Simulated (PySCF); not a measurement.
C2H4Cl2Si2, SMILES C([SiH](Cl)Cl)#C[SiH3]. Heavy atoms are numbered as in [SiH3:1][C:2]#[C:3][SiH:4]([Cl:5])[Cl:6]. Hydrogens are named by the atom that carries them.

The structure is a stationary point at B3LYP-D3(BJ)/def2-SVP. This is a generated structure with no PubChem entry under its InChIKey; it may be hypothetical.

Calculation: PBE/def2-TZVP run with PySCF.

ESP charges are fitted to the potential on shells at 1.4 to 2.0 van der Waals radii. Atomic charges (e), one atom of each kind:

| atom | Löwdin | ESP fit | IAO | meta-Löwdin |
|---|---|---|---|---|
| Si1 (SiH3) | 0.27 | 0.21 | 0.59 | 0.45 |
| C2 | -0.17 | -0.16 | -0.26 | -0.21 |
| C3 | -0.19 | 0.05 | -0.33 | -0.28 |
| Si4 (SiH) | -0.36 | -0.07 | 0.95 | 0.81 |
| Cl5 | 0.26 | -0.03 | -0.28 | -0.26 |
| H on Si1 | -0.02 | -0.02 | -0.09 | -0.06 |
| H on Si4 | -0.02 | 0.09 | -0.11 | -0.07 |

Computed Mayer and Wiberg (Löwdin basis) orders of the bonds:
```tsv
bond	Mayer	Wiberg
Si1–C2	1.02	1.22
C2–C3	2.50	2.79
C3–Si4	1.01	1.20
Si4–Cl5	1.20	1.84
Si4–Cl6	1.20	1.84
```
